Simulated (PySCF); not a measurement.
# Static response to an electric field

Compound: C5H10SSi.
Numbering: `[CH3:1][C:2](=[S:3])[C@@H:4]1[CH2:5][CH2:6][SiH2:7]1` (hydrogens: H8, H9, H10 on C1; H11 on C4; H12, H13 on C5; H14, H15 on C6; H16, H17 on Si7)

Geometry (GFN2-xTB, Å), atoms numbered from 1 in this order:
```
atom  x, y, z in Å
C1     2.2048    0.1716    1.3850
C2     1.3887    0.1106    0.1333
S3     1.9849    0.7088   -1.2682
C4     0.0452   -0.4372    0.2617
C5    -0.6833   -0.9167   -1.0036
C6    -1.9981   -0.1130   -0.9120
Si7   -1.3206    0.9437    0.5187
H8     3.0448    0.8515    1.2675
H9     2.5966   -0.8225    1.6084
H10    1.5918    0.4863    2.2297
H11    0.0083   -1.1671    1.0717
H12   -0.8350   -1.9954   -1.0130
H13   -0.1111   -0.6402   -1.8879
H14   -2.2513    0.4062   -1.8332
H15   -2.8486   -0.7396   -0.6491
H16   -1.9626    0.8755    1.8313
H17   -0.8614    2.2897    0.1980
```

Level: PBE0/def2-SVPD (PySCF), static field, nuclei fixed, core orbitals frozen in the response. The polarisability tensor in these axes (au):

```
x   122.72   4.63  -6.53
y     4.63  90.73   0.24
z    -6.53   0.24 108.50
```

Question: What are the eigenvalues, a third of the trace, and Δα (Δα² = ½Σ(αi − αj)² over the three pairs)?

Answer: Principal values 90.00, 106.18 and 125.78 au; mean 107.32 au = 15.90 Å³ = 17.69 × 10⁻⁴⁰ C²·m²/J; Δα = 31.04 au (29 % of the mean).

Question: What is the dipole moment, and where does it point?

Answer: (-2.28, -1.05, 2.43) D, 3.49 D in size, pointing from the negative to the positive side. Measured along this direction, the outermost atoms are S3 at the negative end and H16 at the positive end.

Question: Find the Langevin capture rate constant for H3O+ (19.018 u) meeting this molecule (130.027 u), k = 2.342 × 10⁻⁹ cm³/s × √(α in Å³ / reduced mass in u).

Answer: The reduced mass is 16.59 u, so k = 2.29 × 10⁻⁹ cm³/s. The formula leaves out the permanent dipole, which adds to the capture rate.

Question: Estimate the molar refractivity from the static electronic polarisability.

Answer: Lorentz–Lorenz: R = (4π/3)N_A α = 2.5225 cm³/(mol·Å³) × 15.90 Å³ = 40.1 cm³/mol, in the limit of long wavelengths.

Question: Sum over states: ᾱ = Σ f/ω², ω in Eh. What share falls to these 8 lowest TDDFT singlets (eV, f)? 2.72, 0.0004; 4.87, 0.0174; 5.00, 0.2224; 5.63, 0.0475; 5.65, 0.0171; 6.02, 0.0074; 6.07, 0.0064; 6.21, 0.0171.

Answer: They add up to 9.28 au, 8.6 % of the 107.32 au; the largest single term is 6.59 au, from the state at 5.00 eV. Terms in order: 0.04, 0.54, 6.59, 1.11, 0.40, 0.15, 0.13, 0.33 au. Higher excitations give the rest. The strengths listed sum to 0.336.

One conformer (not necessarily the lowest) at the GFN2-xTB geometry, without solvent, vibrations or thermal averaging.

Run time: the TDDFT PBE0/def2-SVPD run behind this (17 atoms in its input) took 84 s (wall time) on one thread of Arm Neoverse N1, with a peak memory of 0.87 GiB. The host was shared, so the time is rough.
